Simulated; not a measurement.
Species: neutral europium. Configuration: [Kr] 4d10 4f8 5s1 5p6 6s2 (not the ground configuration).

Calculated with a radial shooting solver on a logarithmic mesh with Libxc functionals: non-relativistic Kohn-Sham, PBEsol, spin-polarised, spherical densities, point nucleus; open shells are filled with parallel spins first (spin-orbit coupling, left out, can overturn this in heavy ions); relativity is left out, which matters for an element this heavy.

Energy parts (eV):
part                      energy
total                 -283591.68
kinetic                283496.91
electron-nucleus      -673254.80
Hartree                112423.79
exchange-correlation    -6257.58

Orbitals (lengths in bohr, moments of r in powers of bohr; r(90%) holds 90 % of the orbital's charge):
| orbital | occ. | eigenvalue (eV) | <r> | <r^4> | r(90%) |
|---|---|---|---|---|---|
| 1s up | 1 | -45525.63 | 0.02409 | 1.519e-06 | 0.0428 |
| 1s down | 1 | -45525.55 | 0.02409 | 1.519e-06 | 0.0428 |
| 2s up | 1 | -7215.564 | 0.1026 | 0.0002574 | 0.157 |
| 2s down | 1 | -7215.434 | 0.1026 | 0.0002573 | 0.157 |
| 2p up | 3 | -6859.284 | 0.08707 | 0.0001643 | 0.141 |
| 2p down | 3 | -6859.184 | 0.08707 | 0.0001643 | 0.141 |
| 3s up | 1 | -1577.414 | 0.2657 | 0.009692 | 0.388 |
| 3s down | 1 | -1574.953 | 0.2655 | 0.009659 | 0.388 |
| 3p up | 3 | -1419.346 | 0.2554 | 0.008901 | 0.381 |
| 3p down | 3 | -1417.091 | 0.2552 | 0.008866 | 0.381 |
| 3d up | 5 | -1124.538 | 0.2270 | 0.006485 | 0.353 |
| 3d down | 5 | -1122.883 | 0.2267 | 0.006449 | 0.353 |
| 4s up | 1 | -305.5597 | 0.6018 | 0.2429 | 0.864 |
| 4s down | 1 | -300.6979 | 0.6017 | 0.2427 | 0.864 |
| 4p up | 3 | -244.3972 | 0.6172 | 0.2811 | 0.898 |
| 4p down | 3 | -239.5276 | 0.6170 | 0.2809 | 0.897 |
| 4d up | 5 | -135.7139 | 0.6576 | 0.4123 | 0.989 |
| 4d down | 5 | -130.8141 | 0.6577 | 0.4139 | 0.989 |
| 4f up | 7 | -5.6867 | 0.9417 | 4.854 | 1.65 |
| 4f down | 1 | -1.1980 | 1.049 | 17.07 | 1.90 |
| 5s up | 1 | -40.1483 | 1.474 | 8.895 | 2.12 |
| 5s down | 0 | -36.8543 | 1.504 | 9.786 | 2.18 |
| 5p up | 3 | -24.0372 | 1.667 | 15.65 | 2.45 |
| 5p down | 3 | -21.3487 | 1.721 | 18.17 | 2.54 |
| 6s up | 1 | -3.5438 | 4.427 | 771.1 | 6.51 |
| 6s down | 1 | -3.3248 | 4.585 | 884.8 | 6.73 |

The highest occupied level is 4f down at -1.198 eV. The configuration is held as typed, so some empty levels lie below it. Spin moment in Bohr magnetons: 7. The electron density at the nucleus is 1.777e+05 e/bohr^3. The density falls to 0.001 e/bohr^3 at r = 5.39 bohr. Virial ratio -V/T = 2.00033. Summed over all electrons, <r^2> = 87.92 bohr^2, which gives a Langevin (diamagnetic) susceptibility term of -69.6 x 10^-6 cm^3/mol. The spin density at the nucleus is 63.51 e/bohr^3 (1s 0.18, 2s -0.25, 3s -3.60, 4s 0.54, 5s 66.13, 6s 0.51).

Run time: the run behind this needed 0.34 s of wall time on one thread (processor not recorded).
